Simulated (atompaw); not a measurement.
## Building the PAW (atompaw) potential for Ta (PBEsol, scalar-relativistic).

tantalum (Ta), PAW, made with atompaw 4.2.0.5 (PBEsol, scalar-relativistic). Core [Kr] 4d10 4f14 5s2, reference 5p6 5d3 6s2 6p0. Waves: 6s (bound): rc 2.90 bohr; 6s channel at 0.05 Ry: rc 2.20 bohr; 5p (bound): rc 2.20 bohr; 6p (bound, empty): rc 2.90 bohr; 5d (bound): rc 2.90 bohr; 5d channel at 2.1 Ry: rc 2.90 bohr. Local part: vpsmatchnc scheme with l = 3 at 0.5 Ry, radius 2.00 bohr. Core correction: smooth core density matched at 1.85 bohr. Augmentation charge: sinc compensation charge, radius 2.70 bohr; PAW radius 2.90 bohr; waves and projectors: custom rrkj gramschmidtortho.

Problem. Does the generator finish with these settings?

Solution. No. atompaw 4.2.0.5 stopped with "atompaw: The overlap operator has at least one negative eigenvalue!": the overlap operator built from these waves and projectors is not positive definite.

The atompaw run behind this lasted 16 s of wall time on one thread (processor not recorded).
